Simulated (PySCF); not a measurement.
CH₇GaO, singlet, at a GFN2-xTB geometry (such geometries of metal compounds can be far from the true shape); CAMB3LYP/6-31G*, polarisability in PySCF.

Here is a job for PySCF.
```python
from pyscf import gto, scf, dft
from pyscf.prop import polarizability

mol = gto.M(
    atom='''
Ga    0.40981211   -0.20298852   -0.12588706
H     1.13777247   -0.92203608    1.05972926
H     1.38525351    0.74073875   -0.91717096
C    -1.30780058   -0.85921382   -0.93432684
H    -1.79882160   -0.07762836   -1.52393591
H    -2.01103898   -1.17908800   -0.15890791
H    -1.15845791   -1.71266717   -1.60214474
O    -0.26484684    1.35821583    1.22551465
H    -0.71766023    2.17251415    0.97672975
H     0.42435533    1.56036727    1.87004309
''',
    basis='6-31g*',
    verbose=4,
)

mf = dft.RKS(mol)
mf.xc = 'camb3lyp'
mf.kernel()
alpha = mf.Polarizability().polarizability()[2, 2]
print('alpha_zz =', alpha)
```

Question: What does PySCF print? Leave out banner, timings and long lists.

Answer: 
```
site-packages/pyscf/prop/efg/rhf.py:45: UserWarning: Module EFG is under testing
  warnings.warn('Module EFG is under testing')
site-packages/pyscf/prop/efg/dhf.py:30: UserWarning: Module EFG is under testing
  warnings.warn('Module EFG is under testing')
site-packages/pyscf/prop/zfs/uhf.py:40: UserWarning: Module ZFS is under testing
  warnings.warn('Module ZFS is under testing')
site-packages/pyscf/prop/gtensor/uhf.py:43: UserWarning: Module g-tensor is under testing
  warnings.warn('Module g-tensor is under testing')
site-packages/pyscf/prop/gtensor/uks.py:41: UserWarning: Module g-tensor is under testing
  warnings.warn('Module g-tensor is under testing')
site-packages/pyscf/prop/hfc/uks.py:35: UserWarning: Module HFC is under testing
  warnings.warn('Module HFC is under testing')
site-packages/pyscf/prop/magnetizability/rhf.py:39: UserWarning: Module magnetizability is under testing
  warnings.warn('Module magnetizability is under testing')
site-packages/pyscf/prop/magnetizability/uhf.py:37: UserWarning: Module magnetizability is under testing
  warnings.warn('Module magnetizability is under testing')
site-packages/pyscf/prop/magnetizability/rks.py:37: UserWarning: Module magnetizability is under testing
  warnings.warn('Module magnetizability is under testing')
site-packages/pyscf/prop/magnetizability/uks.py:39: UserWarning: Module magnetizability is under testing
  warnings.warn('Module magnetizability is under testing')
site-packages/pyscf/prop/polarizability/uhf.py:34: UserWarning: Module polarizability is under testing
  warnings.warn('Module polarizability is under testing')
site-packages/pyscf/prop/polarizability/rks.py:29: UserWarning: Module polarizability is under testing
  warnings.warn('Module polarizability is under testing')
site-packages/pyscf/prop/polarizability/uks.py:29: UserWarning: Module polarizability is under testing
  warnings.warn('Module polarizability is under testing')
PySCF version 2.14.0

[INPUT] verbose = 4
[INPUT] num. atoms = 10
[INPUT] num. electrons = 52
[INPUT] charge = 0
[INPUT] spin (= nelec alpha-beta = 2S) = 0
[INPUT] symmetry False subgroup None
[INPUT] Mole.unit = angstrom
[INPUT] Symbol           X                Y                Z      unit          X                Y                Z       unit  Magmom
[INPUT]  1 Ga     0.409812110000  -0.202988520000  -0.125887060000 AA    0.774432650430  -0.383592709231  -0.237892066027 Bohr   0.0
[INPUT]  2 H      1.137772470000  -0.922036080000   1.059729260000 AA    2.150078360370  -1.742395668168   2.002598067588 Bohr   0.0
[INPUT]  3 H      1.385253510000   0.740738750000  -0.917170960000 AA    2.617749746992   1.399793367353  -1.733201923804 Bohr   0.0
[INPUT]  4 C     -1.307800580000  -0.859213820000  -0.934326840000 AA   -2.471384921747  -1.623678802241  -1.765621838430 Bohr   0.0
[INPUT]  5 H     -1.798821600000  -0.077628360000  -1.523935910000 AA   -3.399280170952  -0.146696339899  -2.879821501290 Bohr   0.0
[INPUT]  6 H     -2.011038980000  -1.179088000000  -0.158907910000 AA   -3.800312898025  -2.228153396761  -0.300292428927 Bohr   0.0
[INPUT]  7 H     -1.158457910000  -1.712667170000  -1.602144740000 AA   -2.189168176736  -3.236471893834  -3.027614770512 Bohr   0.0
[INPUT]  8 O     -0.264846840000   1.358215830000   1.225514650000 AA   -0.500487992557   2.566655936749   2.315887050142 Bohr   0.0
[INPUT]  9 H     -0.717660230000   2.172514150000   0.976729750000 AA   -1.356181285192   4.105456745242   1.845751725215 Bohr   0.0
[INPUT] 10 H      0.424355330000   1.560367270000   1.870043090000 AA    0.801915353199   2.948666794035   3.533869281235 Bohr   0.0

nuclear repulsion = 200.287172325823
number of shells = 38
number of NR pGTOs = 177
number of NR cGTOs = 74
basis = 6-31g*
ecp = {}

******** <class 'pyscf.dft.rks.RKS'> ********
method = RKS
initial guess = minao
damping factor = 0
level_shift factor = 0
DIIS = <class 'pyscf.scf.diis.CDIIS'>
diis_start_cycle = 1
diis_space = 8
diis_damp = 0
SCF conv_tol = 1e-09
SCF conv_tol_grad = None
SCF max_cycles = 50
direct_scf = True
direct_scf_tol = 1e-13
XC library pyscf.dft.libxc version 7.1.2
    S. Lehtola, C. Steigemann, M. J. T. Oliveira, and M. A. L. Marques,  SoftwareX 7, 1–5 (2018)
XC functionals = camb3lyp
    T. Yanai, D. P. Tew, and N. C. Handy,  Chem. Phys. Lett. 393, 51 (2004)
radial grids:
    Treutler-Ahlrichs [JCP 102, 346 (1995); DOI:10.1063/1.469408] (M4) radial grids

becke partition: Becke, JCP 88, 2547 (1988); DOI:10.1063/1.454033
pruning grids: <function nwchem_prune>
grids dens level: 3
symmetrized grids: False
atomic radii adjust function: <function treutler_atomic_radii_adjust>
small_rho_cutoff = 0
Set gradient conv threshold to 3.16228e-05
Initial guess from minao.
tot grids = 117760
init E= -2041.50907882685
  HOMO = -0.313564164363196  LUMO = -0.0234411073192922  gap/eV = 7.89465
cycle= 1 E= -2042.07100672122  delta_E= -0.562  |g|= 0.712  |ddm|= 2.51
  HOMO = -0.269322624614627  LUMO = 0.0422190893361813  gap/eV = 8.47748
cycle= 2 E= -2042.06059068468  delta_E= 0.0104  |g|= 0.796  |ddm|= 0.825
  HOMO = -0.305244127839905  LUMO = 0.0269077150350663  gap/eV = 9.03831
cycle= 3 E= -2042.15515063916  delta_E= -0.0946  |g|= 0.0418  |ddm|= 0.429
  HOMO = -0.312943760009166  LUMO = 0.0298613855433909  gap/eV = 9.32820
cycle= 4 E= -2042.15542825583  delta_E= -0.000278  |g|= 0.0181  |ddm|= 0.0441
  HOMO = -0.311769352008535  LUMO = 0.0301537334107556  gap/eV = 9.30420
cycle= 5 E= -2042.15551057413  delta_E= -8.23e-05  |g|= 0.00457  |ddm|= 0.0188
  HOMO = -0.31186389512965  LUMO = 0.0302538767795419  gap/eV = 9.30950
cycle= 6 E= -2042.15551657516  delta_E= -6e-06  |g|= 0.000722  |ddm|= 0.00512
  HOMO = -0.311887985647952  LUMO = 0.0301944042622364  gap/eV = 9.30854
cycle= 7 E= -2042.15551666817  delta_E= -9.3e-08  |g|= 0.000484  |ddm|= 0.00101
  HOMO = -0.31187738003667  LUMO = 0.030201125539373  gap/eV = 9.30843
cycle= 8 E= -2042.15551670023  delta_E= -3.21e-08  |g|= 3.7e-05  |ddm|= 0.000327
  HOMO = -0.311878712207023  LUMO = 0.030203374479993  gap/eV = 9.30853
cycle= 9 E= -2042.15551670088  delta_E= -6.5e-10  |g|= 7.79e-06  |ddm|= 7.66e-05
  HOMO = -0.31187991394197  LUMO = 0.0302032064980775  gap/eV = 9.30856
Extra cycle  E= -2042.1555167009  delta_E= -2.36e-11  |g|= 5.49e-06  |ddm|= 1.91e-05
converged SCF energy = -2042.1555167009
Isotropic polarizability 42.1193717183
Polarizability anisotropy 4.00258998634
alpha_zz = 40.879480153768796
```
